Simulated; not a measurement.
C4H11AlFN, singlet, at a GFN2-xTB geometry (such geometries of metal compounds can be far from the true shape), atoms displaced at random by about 0.03 Å a coordinate; HF/STO-3G, gradient.

Input for the program:
Input:
```yaml
crystal:
  periodic: [false, false, false]
  atoms:
    - {symbol: Al, position_ang: [0.51431471, 0.27689204, 1.01976124]}
    - {symbol: F, position_ang: [-0.02307560, -0.95795537, 1.95750186]}
    - {symbol: C, position_ang: [1.58936351, 1.77308156, 1.99805117]}
    - {symbol: H, position_ang: [2.53710326, 1.77883999, 1.54053324]}
    - {symbol: H, position_ang: [1.68371530, 1.45577552, 3.09149853]}
    - {symbol: H, position_ang: [1.11297688, 2.69471080, 1.83875695]}
    - {symbol: N, position_ang: [0.35259873, 0.34734027, -0.74911648]}
    - {symbol: C, position_ang: [-0.30619934, -0.44770189, -1.70405793]}
    - {symbol: C, position_ang: [-0.88719986, -1.67055133, -1.06974395]}
    - {symbol: C, position_ang: [-1.49732645, 0.38954395, -2.38875667]}
    - {symbol: H, position_ang: [0.81346173, 1.21239345, -1.20541252]}
    - {symbol: H, position_ang: [0.32217536, -0.72522282, -2.55205504]}
    - {symbol: H, position_ang: [-1.38574080, -2.32970141, -1.79951340]}
    - {symbol: H, position_ang: [-0.03922016, -2.22198820, -0.58265528]}
    - {symbol: H, position_ang: [-1.59389422, -1.42075424, -0.33250626]}
    - {symbol: H, position_ang: [-2.03325048, -0.21568083, -3.07602151]}
    - {symbol: H, position_ang: [-2.19853032, 0.71406702, -1.53303416]}
    - {symbol: H, position_ang: [-1.16592498, 1.29450394, -2.83047763]}
basis:
  gaussian:
    orbitals: STO-3G
hamiltonian:
  xc: hf
output: {forces: true}
```

Task: Write the output that the program gives for this input, abridged.

Result: 
```
Functional definition: HF
676 factors; integrals over basis functions are off by at most 5.2e-5 eV
mean field evaluation 1: about -14878.6167 eV, gradient 2.7e1 eV
mean field evaluation 2: about -14878.9362 eV, gradient 2.7e1 eV
mean field evaluation 4: about -14881.8998 eV, gradient 1.8e0 eV
mean field evaluation 8: about -14881.9139 eV, gradient 2.9e-2 eV
mean field -14881.91393010 eV, -546.9002496075 hartree, gradient 4.6e-5 eV, S^2 0.000000; 0 other end points of the search recorded, 0 dependent functions left out
the calculation of the forces begins
reference -14881.91393010 eV, -546.9002496075 hartree; 32, 32 occupied and 18, 18 virtual orbitals, 676 factors
Total energy: -14881.91393010 eV, -546.9002496075 hartree
Atom 0 at     0.514315     0.276892     1.019761 Å, force     1.455832     1.716562     1.050616 eV/Å
Atom 1 at    -0.023076    -0.957955     1.957502 Å, force     0.237317     0.856257    -0.995866 eV/Å
Atom 2 at     1.589364     1.773082     1.998051 Å, force    -2.647134    -5.787189     0.274195 eV/Å
Atom 3 at     2.537103     1.778840     1.540533 Å, force     1.528598     0.350650    -0.272205 eV/Å
Atom 4 at     1.683715     1.455776     3.091499 Å, force    -0.178224     1.350785    -2.291912 eV/Å
Atom 5 at     1.112977     2.694711     1.838757 Å, force    -0.513690     1.577142     0.435438 eV/Å
Atom 6 at     0.352599     0.347340    -0.749116 Å, force     3.325251     3.876599     2.665271 eV/Å
Atom 7 at    -0.306199    -0.447702    -1.704058 Å, force    -2.719869     1.811909    -3.768133 eV/Å
Atom 8 at    -0.887200    -1.670551    -1.069744 Å, force     1.672980    -3.320118    -0.218880 eV/Å
Atom 9 at    -1.497326     0.389544    -2.388757 Å, force    -0.695105    -0.305571     4.677819 eV/Å
Atom 10 at     0.813462     1.212393    -1.205413 Å, force    -1.339402    -2.415943     1.072021 eV/Å
Atom 11 at     0.322175    -0.725223    -2.552055 Å, force     0.560812    -0.365472     0.115208 eV/Å
Atom 12 at    -1.385741    -2.329701    -1.799513 Å, force     0.535297     0.441069     0.473488 eV/Å
Atom 13 at    -0.039220    -2.221988    -0.582655 Å, force    -1.457769     0.338403    -0.603317 eV/Å
Atom 14 at    -1.593894    -1.420754    -0.332506 Å, force    -1.118869     0.439346     1.296844 eV/Å
Atom 15 at    -2.033250    -0.215681    -3.076022 Å, force    -0.636258    -0.481574    -0.913780 eV/Å
Atom 16 at    -2.198530     0.714067    -1.533034 Å, force     1.293615    -0.882172    -2.128761 eV/Å
Atom 17 at    -1.165925     1.294504    -2.830478 Å, force     0.696619     0.799318    -0.868047 eV/Å
Dipole moment:    -0.004264     0.075576    -0.167008 e Å
```
